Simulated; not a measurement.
Q: The roentgenium ion Rg3+ is in [Rn] 5f14 6d7 7s1. Method: scalar-relativistic Kohn-Sham, PBEsol, spin-polarised, spherical densities, finite nucleus; Fermi nuclear charge, rms radius of each element as measured or else 0.836 A^(1/3) + 0.57 fm; computed with a radial shooting solver on a logarithmic mesh with Libxc functionals. Open shells are filled with parallel spins first. One electron is removed from 6d, 7s, 5f, 6p in turn, with full relaxation. Which removal costs least, and what does each cost?

A: 7s 43.028 eV; 6d 43.758 eV; 6p 98.110 eV; 5f 109.56 eV. The 7s electron leaves first.

Cost: 5 timed runs behind this needed 0.35 to 0.36 s of wall time each (median 0.36 s), on one thread (processor not recorded).
